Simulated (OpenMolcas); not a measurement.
What dynamic correlation does to the levels of Rn VII

```json
{
  "Program": "OpenMolcas",
  "Basis": "ANO-RCC-VTZP [8s7p5d3f2g]",
  "Scalar Hamiltonian": "DKH2, point nucleus",
  "Active space": "2 electrons in 4 orbitals (6s 6p)",
  "State averaging": "2S+1 = 3 even, 3 roots; 2S+1 = 1 even, 7 roots; 2S+1 = 3 odd, 3 roots; 2S+1 = 1 odd, 3 roots",
  "Spin-orbit coupling": "state interaction with AMFI integrals over the reference wave functions, term energies averaged over their components"
}
```

Methods on the same reference wave functions:
A. CASSCF
B. SS-CASPT2, IPEA 0.25 Eh, imaginary shift 0.1 Eh (closed shells correlated: 5d)
C. MS-CASPT2, IPEA 0.25 Eh, imaginary shift 0.1 Eh (closed shells correlated: 5d)

Energies in cm-1 above 6s2 1S0.

```json
{"Level": "6s2 1S0", "A": "0.0", "B": "0.0", "C": "0.0"}
{"Level": "6s 6p 3P* 0", "A": "100738", "B": "107270", "C": "107820"}
{"Level": "6s 6p 3P* 1", "A": "109427", "B": "114240", "C": "114790"}
{"Level": "6s 6p 3P* 2", "A": "143305", "B": "149830", "C": "150390"}
{"Level": "6s 6p 1P* 1", "A": "179253", "B": "170460", "C": "171020"}
{"Level": "6p2 3P0", "A": "245665", "B": "246190", "C": "246700"}
{"Level": "6p2 3P1", "A": "277206", "B": "279900", "C": "280450"}
{"Level": "6p2 1D2 [51 %]", "A": "284834", "B": "281410", "C": "281970"}
{"Level": "6p2 3P2 [51 %]", "A": "323626", "B": "321790", "C": "322350"}
{"Level": "6p2 1S0", "A": "346147", "B": "339960", "C": "341120"}
```

Between B and C the level of the table that moves most is 6p2 1S0, by 1200 cm-1 (lowest in B, highest in C). Moves below CASPT2's spread within the term are not significant.

The lowest spin-free term lies below A's lowest term by 0.411 hartree in B, 0.413 hartree in C.

Term energies are means over components that CASPT2 splits; among the terms shown or strongly mixed into the levels shown the widest spread is 29 cm-1 (6p2 1D, C). Over all roots computed the reference weight is 0.89 to 0.95 in B, 0.89 to 0.95 in C; the roots of lowest weight are the least certain, and an intruder state may touch them. The ¹D term of p² mixes with s d, which this space lacks. Spin-orbit splittings of 6p shells tend to come out small when the coupling is added on scalar orbitals. Levels of configurations outside the active space are missing.

A share in square brackets marks a mixed level and gives the weight of the term that names it, the lowest over the columns. * marks odd parity.

Cost: 3 timed runs behind this took 4 to 31 s of wall time each, on one thread (processor not recorded).
